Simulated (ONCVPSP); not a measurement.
# Pseudopotential generation for N: ONCV, PBE, scalar-relativistic.

The input file (ONCVPSP 4.0.1):

```
# ATOM AND REFERENCE CONFIGURATION
# atsym  z   nc   nv     iexc    psfile
  N 7.00    1    2        4      upf
#
#   n    l    f
    1    0    2.00
    2    0    1.75
    2    1    3.25
#
# PSEUDOPOTENTIAL AND OPTIMIZATION
# lmax
    1
#
#   l,   rc,      ep,       ncon, nbas, qcut
    0    0.80    0.00    4    8   10.00
    1    1.50    0.00    4    9    8.00
#
# LOCAL POTENTIAL
# lloc, lpopt,  rc(5),   dvloc0
    4    4    0.65    2.00
#
# VANDERBILT-KLEINMAN-BYLANDER PROJECTORs
# l, nproj, debl
    0    2    0.90
    1    2    2.80
#
# MODEL CORE CHARGE
# icmod, fcfact, rcfact
    1    0.45    0.00
#
# LOG DERIVATIVE ANALYSIS
# epsh1, epsh2, depsh
   -2.00    5.00    0.02
#
# OUTPUT GRID
# rlmax, drl
    6.00    0.01
#
# TEST CONFIGURATIONS
# ncnf
    4
# nvcnf
#   n    l    f
    2
    2    0    2.00
    2    1    3.00
#
    2
    2    0    2.00
    2    1    2.00
#
    2
    2    0    2.00
    2    1    1.00
#
    2
    2    0    1.00
    2    1    0.00
#
```

Command:

```bash
oncvpsp.x < N.dat > N.out
```

Output (shortened: citation, most of the input echo, consistency checks and plot data are left out):

```
ONCVPSP  (Optimized Norm-Conservinng Vanderbilt PSeudopotential)
scalar-relativistic version 4.0.1

#   n    l    f        energy (Ha)
    1    0    2.00    -1.4146085E+01
    2    0    1.75    -6.8717340E-01
    2    1    3.25    -2.6453703E-01

Reference configufation results
  iterations    23
  all-electron total energy (Ha)   -5.43474110D+01

Begin loop to  construct optimized pseudo wave functions
and semi-local pseudopoentials for all angular momenta

   Wellstate for l =  0  n =  3
     eigenvalue =   0.2128
     asymptotic potential =   0.7128
     half-point radius =  5.6080

Calculating optimized projector #   1

 for l=   0

    Fraction of norm inside rc  0.179803
    Optimizing pswf for qcut=  10.01 a_B^-1,  ecut=  50.07 Ha
    Residual kinetic energy error=  3.22D-05 Ha

    Energy error per electron        Cutoff
         Ha          eV             Ha
         0.01000     0.27211       20.94
         0.00100     0.02721       30.93
         0.00010     0.00272       39.56
         0.00001     0.00027      230.13

Calculating optimized projector #   2

 for l=   0

    Fraction of norm inside rc  0.030539
    Optimizing pswf for qcut=  10.01 a_B^-1,  ecut=  50.07 Ha
    Residual kinetic energy error=  7.09D-05 Ha

    Energy error per electron        Cutoff
         Ha          eV             Ha
         0.01000     0.27211       11.74
         0.00100     0.02721       23.70
         0.00010     0.00272       35.18
         0.00001     0.00027      196.16

   Wellstate for l =  1  n =  4
     eigenvalue =   2.5355
     asymptotic potential =   3.0355
     half-point radius =  3.1039

Calculating optimized projector #   1

 for l=   1

    Fraction of norm inside rc  0.603233
    Optimizing pswf for qcut=   8.01 a_B^-1,  ecut=  32.07 Ha
    Residual kinetic energy error=  1.26D-05 Ha

    Energy error per electron        Cutoff
         Ha          eV             Ha
         0.01000     0.27211       18.03
         0.00100     0.02721       23.74
         0.00010     0.00272       28.24
         0.00001     0.00027       34.95

Calculating optimized projector #   2

 for l=   1

    Fraction of norm inside rc  0.126851
    Optimizing pswf for qcut=   8.01 a_B^-1,  ecut=  32.07 Ha
    Residual kinetic energy error=  1.35D-04 Ha

    Energy error per electron        Cutoff
         Ha          eV             Ha
         0.01000     0.27211       21.21
         0.00100     0.02721       27.34
         0.00010     0.00272       33.89
         0.00001     0.00027      122.15

Construct Vanderbilt / Kleinmman-Bylander projectors

B matrix Hermiticity error, ll=   0
   1   2    2.4626E-05

  Orthonormal projector coefficients  4.7260E+01  5.7986E+00

B matrix Hermiticity error, ll=   1
   1   2   -9.6042E-05

  Orthonormal projector coefficients -2.3124E+00 -7.8029E-01

Model core correction analysis
  based on d2Exc/dn_idn_j

d2excae - all-electron derivatives

   -4.369155D-02   -3.470680D-02
   -3.528848D-02   -3.091445D-02

d2excps - pseudofunction derivatives with no core correction

   -4.229054D-02   -3.666450D-02
   -3.724459D-02   -3.302692D-02

rms 2nd derivative error    1.876453E-03

Polynomial model core charge

d2excps - pseudofunction derivatives with core correction

   -4.240737D-02   -3.641718D-02
   -3.699793D-02   -3.251650D-02

rms 2nd derivative error    1.586135E-03

Pseudoatom total energy   -9.539584

Diagnostic tests using Vanderbilt-Kleinman-Bylander pseudopotentials
  1 or more projectors used as specified by nproj input data

   l    rcore       rmatch      e in        delta e   norm test  slope test

   0   0.8037126   0.8281151  -0.6871734  -0.0000044   1.0000373   1.0000183
   0   0.8037126   0.8281151   0.2128266   0.0000289   1.0001766   1.0001766

   1   1.5062212   1.5519534  -0.2645370  -0.0000024   1.0000224   1.0000327
   1   1.5062212   1.5519534   2.5354630   0.0000351   1.0000910   1.0000910

 Testing for bound ghosts
   n   l    E NL Schr. Eq   E Basis Diag.   E Cutoff

   1   0       -0.687178       -0.543948    402.32

   2   1       -0.264539       -0.257208    173.83

 Testing for highly-localized positive-energy ghosts
       l    <radius>/rc     E Basis Diag.   E Cutoff

Test configuration 0

   n   l     f        eae           eps        diff
   1   0  2.0000  -14.14608470
   2   0  1.7500   -0.68717340   -0.68717779   -4.39D-06
   2   1  3.2500   -0.26453703   -0.26453945   -2.42D-06

    Total energies and differences
      AE_ref= -5.43474110D+01  AE_tst= -5.43474110D+01  dif=  0.00D+00
      PS_ref= -9.53958432D+00  PS_tst= -9.53958432D+00  dif= -7.11D-15
      PSP excitation error=  7.11D-15

Test configuration 1

   n   l     f        eae           eps        diff
   1   0  2.0000  -14.13822183
   2   0  2.0000   -0.68290674   -0.68282255    8.42D-05
   2   1  3.0000   -0.26054783   -0.26038818    1.60D-04

    Total energies and differences
      AE_ref= -5.43474110D+01  AE_tst= -5.44530351D+01  dif= -1.06D-01
      PS_ref= -9.53958432D+00  PS_tst= -9.64521873D+00  dif= -1.06D-01
      PSP excitation error=  1.04D-05

Test configuration 2

   n   l     f        eae           eps        diff
   1   0  2.0000  -14.76144207
   2   0  2.0000   -1.19296401   -1.19223924    7.25D-04
   2   1  2.0000   -0.76027961   -0.75793212    2.35D-03

    Total energies and differences
      AE_ref= -5.43474110D+01  AE_tst= -5.39535657D+01  dif=  3.94D-01
      PS_ref= -9.53958432D+00  PS_tst= -9.14668110D+00  dif=  3.93D-01
      PSP excitation error=  9.42D-04

Test configuration 3

   n   l     f        eae           eps        diff
   1   0  2.0000  -15.57681778
   2   0  2.0000   -1.80659260   -1.80204968    4.54D-03
   2   1  1.0000   -1.37852229   -1.36791142    1.06D-02

    Total energies and differences
      AE_ref= -5.43474110D+01  AE_tst= -5.28932188D+01  dif=  1.45D+00
      PS_ref= -9.53958432D+00  PS_tst= -8.09205140D+00  dif=  1.45D+00
      PSP excitation error=  6.66D-03

Test configuration 4

psatom: WARNING lschvkbb convergence error n,l,iter=   2   1   4
ea(ii),et,emin,emax -2.885457E-01 -3.174003E-01 -3.174003E-01 -3.174003E-01
run_config: WARNING for fully non-local PS atom, stg. 1
 WARNING no output for configuration 5
```

The run took about 2.5 s on one core of a shared server CPU.
